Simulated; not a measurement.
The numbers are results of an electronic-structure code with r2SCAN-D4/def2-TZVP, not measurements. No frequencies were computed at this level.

Input:
```yaml
crystal:
  periodic: [false, false, false]
  atoms:
    - { symbol: C, position_ang: [0.918119, 0.079706, 0.054825] }
    - { symbol: C, position_ang: [-0.370011, 0.106088, 0.090916] }
    - { symbol: F, position_ang: [-1.192558, -0.725293, -0.580115] }
    - { symbol: F, position_ang: [-1.116208, 0.948956, 0.789387] }
    - { symbol: H, position_ang: [1.760658, -0.409457, -0.355012] }
basis:
  gaussian: { orbitals: def2-tzvp }
hamiltonian:
  xc: r2scan
  dispersion: d4
relax:
  max_steps: 150
magnetization:
  spin_polarized: true
  initial_magnetization: 1
```

Output:

```
Functional definition: r2SCAN
716 factors; their error is unknown
mean field evaluation 1: about -7516.7013 eV, gradient 2.9e1 eV
mean field evaluation 2: about -7514.4860 eV, gradient 3.3e1 eV
mean field evaluation 4: about -7520.4213 eV, gradient 1.6e0 eV
mean field evaluation 8: about -7520.4376 eV, gradient 1.6e-1 eV
mean field evaluation 16: about -7520.4219 eV, gradient 1.1e-3 eV
mean field -7520.42190628 eV, -276.3704075307 hartree, gradient 1.4e-5 eV, S^2 0.761591; 0 other end points of the search recorded, 0 dependent functions left out
reference -7520.42191413 eV, -276.3704078192 hartree; 16, 15 occupied and 114, 115 virtual orbitals, 716 factors
relax step   1: F+E_penalty+E_count = -7520.43525938 eV  Δ(F+E_penalty+E_count) = +0.000e0 eV  max|allowed force component| = 1.321e0 eV/Å  Δτ_max = 0.0000 Å  (38 SCF iters, accepted)
these checks for a lower state are left out or cut short: starts, cluster_reference, orbital_swaps, neighbouring_geometries, increment
716 factors; their error is unknown
mean field -7520.43428484 eV, -276.3708624346 hartree, gradient 1.5e-5 eV, S^2 0.762100; 0 other end points of the search recorded, 0 dependent functions left out
reference -7520.43429271 eV, -276.3708627236 hartree; 16, 15 occupied and 114, 115 virtual orbitals, 716 factors
relax step   2: F+E_penalty+E_count = -7520.44763619 eV  Δ(F+E_penalty+E_count) = -1.238e-2 eV  max|allowed force component| = 5.778e-1 eV/Å  Δτ_max = 0.0089 Å  (47 SCF iters, accepted)
these checks for a lower state are left out or cut short: starts, cluster_reference, orbital_swaps, neighbouring_geometries, increment
716 factors; their error is unknown
mean field evaluation 32: about -7520.4386 eV, gradient 1.8e-4 eV
mean field -7520.43856296 eV, -276.3710196523 hartree, gradient 1.5e-5 eV, S^2 0.762423; 0 other end points of the search recorded, 0 dependent functions left out
reference -7520.43857083 eV, -276.3710199417 hartree; 16, 15 occupied and 114, 115 virtual orbitals, 716 factors
relax step   3: F+E_penalty+E_count = -7520.45191731 eV  Δ(F+E_penalty+E_count) = -4.281e-3 eV  max|allowed force component| = 9.690e-2 eV/Å  Δτ_max = 0.0093 Å  (46 SCF iters, accepted)
these checks for a lower state are left out or cut short: starts, cluster_reference, orbital_swaps, neighbouring_geometries, increment
716 factors; their error is unknown
mean field -7520.43910487 eV, -276.3710395671 hartree, gradient 1.5e-5 eV, S^2 0.762590; 0 other end points of the search recorded, 0 dependent functions left out
reference -7520.43911274 eV, -276.3710398565 hartree; 16, 15 occupied and 114, 115 virtual orbitals, 716 factors
relax step   4: F+E_penalty+E_count = -7520.45246014 eV  Δ(F+E_penalty+E_count) = -5.428e-4 eV  max|allowed force component| = 1.018e-1 eV/Å  Δτ_max = 0.0074 Å  (46 SCF iters, accepted)
these checks for a lower state are left out or cut short: starts, cluster_reference, orbital_swaps, neighbouring_geometries, increment
716 factors; their error is unknown
mean field -7520.44050823 eV, -276.3710911398 hartree, gradient 1.5e-5 eV, S^2 0.762724; 0 other end points of the search recorded, 0 dependent functions left out
reference -7520.44051611 eV, -276.3710914292 hartree; 16, 15 occupied and 114, 115 virtual orbitals, 716 factors
relax step   5: F+E_penalty+E_count = -7520.45386722 eV  Δ(F+E_penalty+E_count) = -1.407e-3 eV  max|allowed force component| = 2.631e-2 eV/Å  Δτ_max = 0.0177 Å  (46 SCF iters, accepted)
these checks for a lower state are left out or cut short: starts, cluster_reference, orbital_swaps, neighbouring_geometries, increment
716 factors; their error is unknown
mean field -7520.44054477 eV, -276.3710924827 hartree, gradient 1.5e-5 eV, S^2 0.762765; 0 other end points of the search recorded, 0 dependent functions left out
reference -7520.44055265 eV, -276.3710927720 hartree; 16, 15 occupied and 114, 115 virtual orbitals, 716 factors
relax step   6: F+E_penalty+E_count = -7520.45390405 eV  Δ(F+E_penalty+E_count) = -3.683e-5 eV  max|allowed force component| = 8.695e-3 eV/Å  Δτ_max = 0.0031 Å  (47 SCF iters, accepted)
716 factors; their error is unknown
mean field evaluation 64: about -7516.7606 eV, gradient 2.9e1 eV
mean field -7520.44054477 eV, -276.3710924827 hartree, gradient 1.5e-5 eV, S^2 0.762765; 1 other end points of the search recorded, 0 dependent functions left out
reference -7520.44055265 eV, -276.3710927720 hartree; 16, 15 occupied and 114, 115 virtual orbitals, 716 factors
Total energy: -7520.45391193 eV, -276.3715837165 hartree
Atom 0 at     0.924391     0.099704     0.071176 Å, force    -0.008695     0.006887     0.005721 eV/Å
Atom 1 at    -0.378416     0.107982     0.092659 Å, force     0.007024    -0.000967    -0.000868 eV/Å
Atom 2 at    -1.165787    -0.724476    -0.579835 Å, force    -0.003808    -0.001069    -0.000834 eV/Å
Atom 3 at    -1.123172     0.947552     0.788276 Å, force    -0.000305    -0.000120    -0.000091 eV/Å
Atom 4 at     1.742984    -0.430762    -0.372276 Å, force     0.005784    -0.004730    -0.003927 eV/Å
Dipole moment:     0.212188    -0.090014    -0.076078 e Å
```

Cost: roughly 50 core-seconds.
